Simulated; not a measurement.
Results of a calculation; reference values are marked as such.
Species: Cm+. Configuration: [Rn] 5f7 6d2 (not the ground configuration). Level of theory: Dirac Kohn-Sham, PBE, spin-unpolarised, spherical densities, finite nucleus; open shells fill j = l - 1/2 first; Fermi nuclear charge, rms radius 5.8153 fm (a radial shooting solver on a logarithmic mesh with Libxc functionals).

Normalised radial functions P(r) = r R(r) (large component), r in bohr:

r	5d5/2	6p1/2	6p3/2
0.002154	0.0002	0.0281	0.0056
0.002942	0.0004	0.0380	0.0096
0.004052	0.0010	0.0521	0.0165
0.005535	0.0023	0.0709	0.0275
0.007562	0.0055	0.0957	0.0445
0.01041	0.0127	0.1269	0.0700
0.01423	0.0280	0.1591	0.1026
0.01944	0.0591	0.1825	0.1382
0.02677	0.1197	0.1768	0.1631
0.03657	0.2189	0.1159	0.1500
0.04996	0.3562	-0.0138	0.0715
0.0688	0.4896	-0.1793	-0.0760
0.09399	0.4957	-0.2544	-0.2081
0.1284	0.2365	-0.1107	-0.1844
0.1768	-0.2945	0.2122	0.0646
0.2416	-0.7099	0.3490	0.3030
0.33	-0.5101	0.0207	0.1766
0.4545	0.3640	-0.4628	-0.2801
0.6209	1.1595	-0.3800	-0.4488
0.8483	1.2289	0.3128	0.0082
1.168	0.7228	0.9061	0.6650
1.596	0.2574	0.8872	0.8868
2.18	0.0525	0.5065	0.6513
3.002	0.0051	0.1711	0.2936
4.102	0.0002	0.0338	0.0823
5.604	0.0000	0.0033	0.0126
7.717	0.0000	0.0001	0.0008
10.54	0.0000	0.0000	0.0000

5d5/2: eigenvalue -120.38 eV, 2 radial nodes at r = 0.150, 0.404 bohr, <r> = 0.817 bohr, 90 % of the charge inside 1.19 bohr. 6p1/2: eigenvalue -39.699 eV, 4 radial nodes at r = 0.0486, 0.144, 0.334, 0.748 bohr, <r> = 1.51 bohr, 90 % of the charge inside 2.18 bohr. 6p3/2: eigenvalue -28.002 eV, 4 radial nodes at r = 0.0591, 0.165, 0.377, 0.845 bohr, <r> = 1.77 bohr, 90 % of the charge inside 2.56 bohr.

Cost: the run behind this took 0.23 s of wall time on one thread (processor not recorded).
